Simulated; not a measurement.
Results of a calculation; reference values are marked as such.
Species: Cs6+. Configuration: [Kr] 4d9 5s2 5p1 4f1 (not the ground configuration). Code: a radial shooting solver on a logarithmic mesh with Libxc functionals. Model: Dirac Kohn-Sham, XLYP, spin-unpolarised, spherical densities, point nucleus; open shells fill j = l - 1/2 first.

Radial electron density D(r) = 4 pi r^2 rho(r):

```
   r/bohr * D(r) (the largest magnitude, 92.8, reaches the edge; | marks zero)
 0.002753 |      *
 0.003642 |          *
 0.004781 |               *
 0.006326 |                     *
  0.00837 |                            *
  0.01099 |                                   *
  0.01454 |                                         *
  0.01908 |                                          *
  0.02525 |                                        *
  0.03314 |                                     *
  0.04384 |                                       *
  0.05801 |                                               *
  0.07614 |                                                      *
   0.1007 |                                                  *
   0.1322 |                                        *
    0.175 |                                        *
   0.2297 |                                              *
   0.3039 |                                    *
   0.4021 |                  *
   0.5278 |               *
   0.6983 |                 *
   0.9166 |           *
    1.213 |    *
    1.592 | *
    2.106 |*
    2.787 *
    3.658 *
     4.84 *
```

D(r) has 4 maxima, at r = 0.0183, 0.0805, 0.230, 0.650 bohr, and minima at 0.0356, 0.152, 0.479 bohr, inside which lie 2.02, 11.18, 29.02 electrons.

The run behind this took 0.17 s of wall time on one thread (processor not recorded).
